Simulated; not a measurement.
The gradient vanishes at this geometry of H6O2Si2.

```xyz
10

Si    -1.3439    -0.2570    -0.0863
O      0.2214    -0.2081    -0.6032
Si     1.7819    -0.1959    -0.0479
O     -1.8198     1.1422     0.6633
H     -2.1601    -0.5150    -1.3082
H     -1.5060    -1.3080     0.9554
H      2.6389    -0.8762    -1.0628
H      1.8806    -0.9177     1.2590
H      2.2473     1.2132     0.1302
H     -1.9402     1.9223     0.1004
```
Charge 0, spin multiplicity 1.

Question: Is this stationary point a minimum or a saddle point for PBE/def2-TZVP, restricted? Give the evidence from the Hessian.

Answer: Minimum. Harmonic wavenumbers (cm⁻¹): 42, 47, 100, 252, 321, 582, 621, 700, 705, 752, 822, 880 (the lowest ones).
